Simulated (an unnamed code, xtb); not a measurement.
C2H8N2Sn: 8 structures ranked

8 gas-phase structures of C2H8N2Sn, from a drawn sample of its isomers (lower ones may exist). Each was relaxed with GFN2-xTB; where two conformers were screened, the lower at r2SCAN-D4/def2-SVP is listed:

A. `C[NH][Sn][NH]C`, a singlet
B. `C[N](C)[Sn][NH2]`, a singlet
C. `CNC[NH][SnH]`, a singlet
D. `C[N]([SnH])CN`, a singlet
E. a singlet given by its coordinates
F. `CC[NH][Sn][NH2]`, a singlet
G. `NCC[NH][SnH]`, a singlet
H. `C[C@@H](N)[NH][SnH]`, a singlet

E (Å):

```xyz
13

C     1.1464    0.4785    0.0678
C     0.6652    1.6688    0.9105
N     0.7187    0.6994   -1.3123
N    -0.7673    1.8184    0.8790
Sn   -1.5486    1.6565   -1.1189
H     0.7563   -0.1589   -1.8513
H     1.3330    1.3758   -1.7550
H     0.6546   -0.4239    0.4294
H     2.2328    0.3594    0.1421
H     1.0218    1.5485    1.9375
H     1.1208    2.5761    0.4997
H    -1.1803    1.1484    1.5192
H    -2.1751   -0.0635   -0.9716
```

Close contacts (Å): C1–C2 1.54, C1–N3 1.46, C2–N4 1.44, N3–Sn5 2.47, N4–Sn5 2.15, C1–H8 1.09, C1–H9 1.10, C2–H10 1.09, C2–H11 1.10, N3–H6 1.01, N3–H7 1.02, N4–H12 1.01, Sn5–H13 1.84.

Task: Which do you expect lowest at r2SCAN-D4/def2-SVP, and how would the others follow?

Result: Calculated order at r2SCAN-D4/def2-SVP: F (0.0), B (6.7), A (9.9), E (15.4), H (17.0), G (26.7), D (27.7), C (28.6) kcal/mol. Less than 1 kcal/mol parts G and D; D and C, so the order within those pairs means little.

Energies above the lowest of each column, in kcal/mol; the last columns are at PBE0-D4/def2-SVP geometries and were run for some of them only (a dash: not run or not comparable):

```
structure  GFN2-xTB  HF/STO-3G  r2SCAN-D4/def2-SVP  PBE0-D4/def2-SVP  CCSD(T)/def2-SVP + ΔMP2/def2-TZVPP
        F       0.0        0.0                 0.0               0.0                                 0.0
        B       2.8        4.1                 6.7               6.9                                 8.1
        A       7.2        3.6                 9.9               9.4                                11.9
        E       6.7       18.2                15.4                 –                                   –
        H       6.4       28.0                17.0                 –                                   –
        G       6.1       43.6                26.7                 –                                   –
        D       6.2       37.8                27.7                 –                                   –
        C       6.4       35.8                28.6                 –                                   –
```

Every level run on F puts it lowest or level with the lowest. Flexible structures stand in one conformer each, not always the lowest. Frequencies (GFN2-xTB) were run for A, B, F alone. Atoms past krypton carry core potentials in the def2 sets, without spin–orbit terms. ΔMP2 is the change of the MP2 energy from the smaller to the larger basis.

Over these structures GFN2-xTB departs from r2SCAN-D4/def2-SVP by 7.6 kcal/mol on average once a common shift is removed. The r2SCAN-D4/def2-SVP energy: about 3.6 s on a shared host (unnamed code).

Hardware for the timed runs behind this: 2 threads of Arm Neoverse V1. The machines were shared, and the unnamed code was a development build.
